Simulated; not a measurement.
Reaction (redistribution): `CBP` + `C#C[SiH](F)Cl` → `C#CBP` + `C[SiH](F)Cl`

Computed with an electronic-structure code on PBE0-D4/def2-TZVP structures; ΔE is electronic, products minus reactants. CBS: MP2 limit from def2 TZ/QZ plus the TZ coupled-cluster correction, frozen cores. Functionals use def2-TZVPP. One conformer a species, not always the lowest.

```tsv
level	ΔE (kJ/mol)
BHLYP-D4	-26.3
PBE-QIDH	-25.7
CAM-B3LYP	-26.8
HF/def2-SVP	-22.2
```

What does CCSD(T)/CBS give? (An estimate is asked.)

The calculation gave: -23.0 kJ/mol. The listed levels differ from it by -3.3, -2.7, -3.8, 0.8 kJ/mol.

Largest T1 diagnostic among the species: 0.017.

From BLYP to BHLYP (50 % exact exchange), in def2-TZVPP and without D4, ΔE moves by +4.7 kJ/mol. Leaving LDA and LC-ωPBE aside and taking each functional with its dispersion term where it has one, the values, not all of them listed here, spread over 7.5 kJ/mol, from PBE-D4 to ωB97X-V.

CCSD(T)/CBS has its own doubt, a few kJ/mol and more with outer-core shells, so smaller differences from it don't rank the levels.

Wall-clock times of runs on species here: PBE0-D4/def2-TZVP vibrational analysis (4 runs), 62 s to 1.7 min each. They ran on 2 threads of Arm Neoverse V1 or Intel Xeon Platinum 8375C (where recorded). Some shared hosts; development build.
